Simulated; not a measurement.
Calculated with an electronic-structure code (gas phase, PBE0-D4/def2-TZVP geometries, no zero-point term in ΔE). CCSD(T)/CBS is the MP2 limit (def2-TZVPP, def2-QZVPP) plus CCSD(T) − MP2 in def2-TZVPP, frozen cores. Functionals use def2-TZVPP. B3LYP here is the variant with VWN-RPA as its local correlation; programs differ in this. Each species was taken in one conformer, which may not be the lowest.

Reaction (cleavage of the B–Si bond): `B[SiH](F)[SiH2]N` + `CN[SiH3]` → `BN(C)[SiH3]` + `N[SiH2][SiH2]F`

```
             level  ΔE (kJ/mol)  difference from CCSD(T)/CBS
            PBE-D4       -157.5                         11.5
         r2SCAN-D4       -162.1                          6.9
           PBE0-D4       -159.7                          9.3
          B3LYP-D4       -166.5                          2.5
           ωB97X-V       -164.7                          4.3
           ωB97M-V       -170.2                         -1.2
            B2PLYP       -170.7                         -1.7
               PBE       -156.3                         12.7
            r2SCAN       -161.9                          7.1
              PBE0       -158.9                         10.1
             B3LYP       -164.6                          4.4
     HF/def2-TZVPP       -164.9                          4.1
    MP2/def2-TZVPP       -179.0                        -10.0
SCS-MP2/def2-TZVPP       -176.8                         -7.8
   CCSD/def2-TZVPP       -169.0                          0.0
CCSD(T)/def2-TZVPP       -171.3                         -2.3
     HF/def2-QZVPP       -165.3                          3.7
    MP2/def2-QZVPP       -177.8                         -8.8
SCS-MP2/def2-QZVPP       -175.6                         -6.6
      HF/CBS(def2)       -165.3                          3.7
     MP2/CBS(def2)       -176.7                         -7.7
    CCSD/CBS(def2)       -166.8                          2.2
       CCSD(T)/CBS       -169.0                            0
```

Largest T1 diagnostic among the species: 0.013.

In def2-TZVPP, CCSD(T) changes the Hartree–Fock value by −6.3 kJ/mol (the triples alone add −2.2 kJ/mol) and MP2 changes it by −14.0 kJ/mol.

CCSD(T)/CBS has its own doubt, a few kJ/mol and more with outer-core shells, so smaller differences from it don't rank the levels.

Wall-clock times of runs on species here (10 to 12 atoms): PBE-D4/def2-TZVPP single point (4 runs), 3 to 4.6 s each; r2SCAN-D4/def2-TZVPP single point (4 runs), 5.5 to 9 s each; wB97X-V/def2-TZVPP single point (4 runs), 9.5 to 14 s each; wB97M-V/def2-TZVPP single point (4 runs), 15 to 21 s each; PBE0-D4/def2-TZVP relaxation (4 runs), 33 to 70 s each; CCSD(T)/def2-TZVPP single point (4 runs), 53 s to 11 min each. They ran on 2 to 4 threads of Arm Neoverse V1 (where recorded). Some hosts were shared, and the program was a development build.
